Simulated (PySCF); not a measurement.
The vertical singlet excitations below were computed for one of the candidates. The calculation used TDDFT wB97X-D/def2-SVPD, vertical, gas phase, core orbitals frozen in the response (PySCF 2.14.0, density-fitted response routines). Geometries: GFN2-xTB, one conformer each.

| state | λ (nm) | f |
| --- | --- | --- |
| S1 | 226.0 | 0.635 |
| S2 | 215.2 | 0.0003 |
| S3 | 186.6 | 0.011 |
| S4 | 176.0 | 0.020 |
| S5 | 172.0 | 0.024 |
| S6 | 168.1 | 0.0023 |
| S7 | 163.5 | 0.034 |
| S8 | 162.7 | 0.021 |

Question: Which candidate is it?
A. `C=C/C=C\[SiH2]OC`
B. `[H]/N=C(/C=C)C=O`
C. `CN[C@@H]1CC[SiH2]1`
D. `N[SiH2]C1CCC1`

Answer: A. Its S1 lies at 5.49 eV; the nearest of the others has S1 at 5.77 eV. S1 is HOMO→LUMO (97%). Löwdin shares by element: HOMO carbon 85% or more; LUMO carbon 74% or more (atoms not listed hold the other 26%). At the same level the other candidates give, for their lowest levels:
- `CN[C@@H]1CC[SiH2]1`: 215 nm (f 0.021); 193 nm (f 0.029); 182 nm (f 0.006); 179 nm (f 0.007); 173 nm (f 0.029); T1 5.51 eV; HOMO -8.07, LUMO 1.94 eV
- `[H]/N=C(/C=C)C=O`: 388 nm (f 0.001); 292 nm (f 0.000); 259 nm (f 0.094); 194 nm (f 0.000); 184 nm (f 0.001); T1 2.66 eV; HOMO -9.71, LUMO -1.10 eV
- `N[SiH2]C1CCC1`: 189 nm (f 0.020); 165 nm (f 0.015); 162 nm (f 0.012); 157 nm (f 0.002); 153 nm (f 0.036); T1 6.31 eV; HOMO -9.20, LUMO 2.08 eV

Conformer computed: `[CH2:1]=[CH:2]/[CH:3]=[CH:4]\[SiH2:5][O:6][CH3:7]`: C1–C2–C3–C4 -178°, C3–C4–Si5–O6 39°, C4–Si5–O6–C7 53°.
Triplets come from the Tamm–Dancoff approximation.

Run times: 4 timed runs behind this (TDDFT wB97X-D/def2-SVPD; inputs of 11 to 17 atoms) needed 34 s to 1.7 min of wall time each, on one thread of AMD EPYC or Arm Neoverse N1 (where recorded). Some hosts were shared with other jobs.
